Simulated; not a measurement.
Ideal-gas functions of AlBFH$_{5}$Si (`F[B]([AlH2])[SiH3]`) at 600 K and 1 bar, from a frequency run at PBE0-D4/def2-TZVP.

Molar mass 89.92 g/mol, point group C1 (symmetry number 1), electronic degeneracy 1, moments of inertia 93.224, 223.999, 303.911 u Å². Harmonic wavenumbers (cm⁻¹, unscaled): 29, 99, 103, 223, 227, 368, 380, 467, 578, 608, 728, 792, 885, 931, 934, 1253, 1896, 1905, 2191, 2195, 2213.

Use S(trans) = R[1.5 ln M + 2.5 ln T − 1.1517]; rotational temperatures θ = 24.2544 K / I; S(rot) = R[ln(√π/σ · √(T³/θAθBθC)) + 1.5]; for each mode x = 1.438777 ν̃/T, S = R[x/(eˣ − 1) − ln(1 − e⁻ˣ)] and H = RT x/(eˣ − 1); 1 cm⁻¹ = 0.0119627 kJ/mol; R = 8.31446 J/(mol·K).

**Question.** By hand: the entropy, in J/(mol·K).

**Answer.** Translation 179.5. Rotation: θ = 0.2602, 0.1083, 0.0798 K, giving 122.4. Vibration, mode by mode: 30.48, 20.29, 19.96, 13.62, 13.47, 9.62, 9.37, 7.79, 6.24, 5.88, 4.66, 4.13, 3.46, 3.17, 3.16, 1.73, 0.49, 0.49, 0.27, 0.27, 0.26, in all 158.8. Electronic 0.0. Sum 460.7 J/(mol·K).

**Question.** By hand: H − E and G − E in kJ/mol, counted from the electronic energy.

**Answer.** Zero-point energy ½ × 19005 × 0.0119627 = 113.7; thermal vibration 43.8; translation, rotation and pV give 4 RT = 20.0. H − E = 177.5 kJ/mol, and G − E = 177.5 − 600 × 460.7/1000 = -98.9 kJ/mol.

Vibration gives 34 % of the entropy, 70.7 J/(mol·K) of it from the modes under 150 cm⁻¹: soft modes count most, and the harmonic formula is weakest for them. The sum counts one conformer and one mirror image; others add a mixing term.

Wall-clock times of runs on this molecule (9 atoms): PBE0-D4/def2-TZVP relaxation, 95 s; PBE0-D4/def2-TZVP vibrational analysis, 2.2 min. They ran on 2 threads of Arm Neoverse V1. The hosts were shared with other jobs. The program was a development build.
